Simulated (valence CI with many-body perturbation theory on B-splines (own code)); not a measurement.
## Energy levels of Fm XXXVIII

Level of theory: relativistic CI+MBPT: three valence electrons over a frozen Dirac-Fock core [Kr] 4d10 4f14, a basis of 11 s, 11 p, 10 d, 8 f, 5 g, 2 h functions for each j, with the one-electron correlation potential Σ1 (screened to all orders), the two-electron term Σ2, the three-electron term Σ3, Breit, model QED; selected single and double excitations, second order for the rest, scaled by the run's own slope (own B-spline code, finite nucleus).

No measured spectrum was set against this ion. As an estimate, large intervals hold to a few tenths of a per cent, small ones and those within an open d or f shell to about a per cent. The list stops below the first excitations out of the core.

Levels 1 to 7 of 7, with energies above the lowest level, (5s^2 5p1/2) J=1/2. "Leading %" is the weight of the configuration and term that name the level; weights of strongly mixed levels are sums over their largest components and can fall short. In the jj column 3d3/2^4 stands for four electrons in 3d with j = 3/2. Lifetimes count E1, E2, E3, M1 and M2 decay at the calculated energies, and are blank where another channel may lead or the interval is too uncertain; long ones can be off by a factor of two.

```
No.  Configuration  Term    J  E (eV)  Leading %      g  Lifetime              Leading jj
  1         5s2 5p   2P°  1/2    0.00        100  0.661                5s^2 5p1/2 (100 %)
  2         5s 5p2    4P  1/2   84.76         52  2.106   25.0 ps       5s 5p1/2^2 (99 %)
  3         5s2 5p   2P°  3/2  126.35         99  1.331   43.6 ns       5s^2 5p3/2 (99 %)
  4         5s 5p2    4P  3/2  201.20         89  1.640   74.4 ps  5s 5p1/2 5p3/2 (100 %)
  5         5s 5p2    2D  5/2  207.47         62  1.346   56.3 ps   5s 5p1/2 5p3/2 (99 %)
  6         5s 5p2    2D  3/2  215.39         60  1.009   1.21 ps   5s 5p1/2 5p3/2 (97 %)
  7         5s 5p2    2P  1/2  216.12         69  1.277    772 fs   5s 5p1/2 5p3/2 (99 %)
```

The ionisation energy to 5s2 1S_0 of the next ion comes out as 1431.7 eV (NIST: 1420 ± 70 eV (theoretical)). All 7 levels together are meant to be complete up to 255.86 eV.

Timing: the run behind this needed 1.7 min of wall time on one thread of Arm Neoverse V1. The host was shared with other jobs, which can slow a run.
